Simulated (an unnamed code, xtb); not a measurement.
Relative energy of two structures of C6H9AlO

Structure X is `CC#C/C=C/[O][AlH][CH3]`, a singlet and structure Y is a singlet given by its coordinates. Both are isolated molecules in the gas phase, relaxed with r2SCAN-D4/def2-SVP; the shapes shown needn't be the lowest conformers.

X (Å):

```xyz
17

C     3.6802   -0.8812   -0.3815
C     2.3704   -0.3325   -0.0761
C     1.2686    0.1258    0.1880
C    -0.0087    0.6721    0.4579
C    -0.7042    0.4276    1.5974
C    -3.6235    0.8827   -0.7945
Al   -3.3680    1.3687    1.0693
O    -1.9050    0.9354    1.8852
H     4.0420   -0.5241   -1.3599
H     4.4291   -0.5886    0.3739
H     3.6611   -1.9837   -0.4186
H    -0.4544    1.3346   -0.2985
H    -0.2820   -0.2134    2.3839
H    -4.3835    2.1388    2.0009
H    -3.3845    1.7324   -1.4596
H    -4.6682    0.6033   -1.0118
H    -2.9717    0.0470   -1.0990
```

Y (Å):

```tsv
atom	x (Å)	y (Å)	z (Å)
C	2.1446	0.2565	0.5669
C	0.8870	-0.4965	0.2812
C	0.5561	-1.1271	-0.8838
C	-1.1714	-1.4379	0.5495
C	-2.5095	-2.0539	0.6968
C	-0.2184	-0.6989	1.1885
Al	-2.4704	-2.7469	-1.1942
O	-0.6842	-1.7035	-0.7452
H	1.9283	1.3059	0.8250
H	2.8206	0.2527	-0.3000
H	2.6846	-0.1830	1.4212
H	1.0485	-1.2585	-1.8441
H	-2.5260	-2.8156	1.4950
H	-3.2838	-1.3038	0.9311
H	-2.0367	-4.2559	-1.4592
H	-3.1838	-1.9041	-2.3416
H	-0.2899	-0.3295	2.2107
```

Close contacts (Å): C1–C2 1.49, C2–C3 1.37, C2–C6 1.44, C3–O8 1.37, C4–C5 1.48, C4–C6 1.36, C4–O8 1.41, C5–Al7 2.01, Al7–O8 2.12, C1–H9 1.10, C1–H10 1.10, C1–H11 1.10, C3–H12 1.09, C5–H13 1.10, C5–H14 1.10, C6–H17 1.09, Al7–H15 1.59, Al7–H16 1.59.

Q: Estimate which is lower in electronic energy at CCSD(T)/def2-SVP + ΔMP2/def2-TZVPP, and by roughly how much.

A: Too close to call at this level: CCSD(T)/def2-SVP + ΔMP2/def2-TZVPP gives E(Y) − E(X) = −0.022 eV.

How the difference moves with the method:

```
                             level            geometry  E(Y) − E(X) (eV)  departure from the last row (eV)  job, with rough time for the two
                r2SCAN-D4/def2-SVP  r2SCAN-D4/def2-SVP              −0.315                            −0.294                optimisation, 80 s
                       HF/def2-SVP  r2SCAN-D4/def2-SVP              +0.179                            +0.200           part of the CCSD(T) run
                      MP2/def2-SVP  r2SCAN-D4/def2-SVP              −0.226                            −0.204           part of the CCSD(T) run
                  CCSD(T)/def2-SVP  r2SCAN-D4/def2-SVP              −0.202                            −0.180                      single point
CCSD(T)/def2-SVP + ΔMP2/def2-TZVPP  r2SCAN-D4/def2-SVP              −0.022                                               single point, 2.1 min
```

The largest departure from CCSD(T)/def2-SVP + ΔMP2/def2-TZVPP is that of r2SCAN-D4/def2-SVP, 0.294 eV. Levels run at GFN2-xTB geometries aren't shown. The last row adds to CCSD(T) the change of the MP2 difference between the two basis sets, here +0.180 eV, a large step that makes the value less sure.

With thermal terms from frequencies at re-optimised GFN2-xTB minima (ideal gas, soft modes damped towards free rotors, one conformer each, 298.15 K, 1 atm): the zero-point term adds +0.039 eV; ΔH is −0.063 and ΔG +0.164 eV.

The correlated steps freeze 12 core orbitals. Programs: unnamed code, xtb 6.7.1; the last row on 4 threads of Arm Neoverse V2 on a shared host.
